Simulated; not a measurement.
CH₇N₂OY, SMILES `C[O][Y]([NH2])[NH2]`, relaxed with RKS PBE0-D4/def2-TZVP from a GFN2-xTB geometry. The force threshold is 0.005 eV/Å; the program also tests the step.

The species carries charge 0 and has multiplicity 1. Y takes the def2 core potential.

Start:

```xyz
12

C     1.093   -1.264    0.764
O     1.023    0.049    1.232
Y    -0.037    1.374    0.244
N     0.189    0.918   -1.829
N    -2.049    0.917    0.769
H     1.970   -1.406    0.112
H     1.197   -1.940    1.625
H     0.182   -1.561    0.201
H    -0.079    1.590   -2.552
H     1.132    0.614   -2.089
H    -2.540    0.471   -0.014
H    -2.081    0.240    1.537
```

(1) By how much does the energy fall, and how many steps does the optimiser take? (Best estimate.)

(2) Which bonds change most? (Estimate.)

(3) Give the relaxed structure. (An estimate is asked.)

Results:

(1) Computed: 20.08 kcal/mol, in 16 steps, 1 of them rejected.

(2) Computed: O2–Y3 from 1.964 to 2.027 Å; Y3–N5 from 2.128 to 2.157 Å; Y3–N4 from 2.135 to 2.157 Å; C1–H8 from 1.111 to 1.098 Å.

(3) The program gave:
```xyz
12

C     1.587   -1.825    1.105
O     0.756   -0.878    0.532
Y    -0.449    0.515   -0.312
N     0.131    1.519   -2.132
N    -2.340    1.024    0.594
H     2.623   -1.719    0.755
H     1.599   -1.741    2.200
H     1.262   -2.845    0.859
H    -0.399    2.226   -2.629
H     0.981    1.384   -2.666
H    -3.012    1.703    0.254
H    -2.740    0.638    1.440
```

Wall-clock times of runs on this molecule (12 atoms): PBE0-D4/def2-TZVP relaxation, 3.3 min; PBE0-D4/def2-TZVP vibrational analysis, 7 min. They ran on 4 threads of AMD EPYC. The hosts were shared, and the program was a development build.
